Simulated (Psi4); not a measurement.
CH5GaOSe2, singlet, geometry from GFN2-xTB (such geometries of metal compounds can be far from the true shape).

The Psi4 input:
```
memory 2 GB

molecule mol {
0 1
  Ga    0.053861   -0.015546   -0.220020
  O     0.279979    0.084615   -1.943196
  C     0.020764    0.645640   -3.212759
  H    -0.678516    1.485555   -3.148924
  H     0.960120    0.999148   -3.644362
  H    -0.405667   -0.121735   -3.863044
  Se   -1.461616    1.492103    0.804272
  H    -1.751580    2.085890   -0.477434
  Se    1.372545   -1.700857    0.688509
  H     0.869946   -1.420071    2.021947
}

set basis sto-3g
set reference rks

energy('cam-b3lyp')
print_variables()
```

What nuclear repulsion energy does CAM-B3LYP/STO-3G (Psi4) give?

975.6647 Eh

Predict the dipole moment from CAM-B3LYP/STO-3G.

2.35 D

Give the number of basis functions at the level CAM-B3LYP/STO-3G.

69

Estimate the total energy that CAM-B3LYP/STO-3G returns for this input.

-6766.996322 Ha

Roughly what does it cost on one core?

very roughly 16 core-seconds.
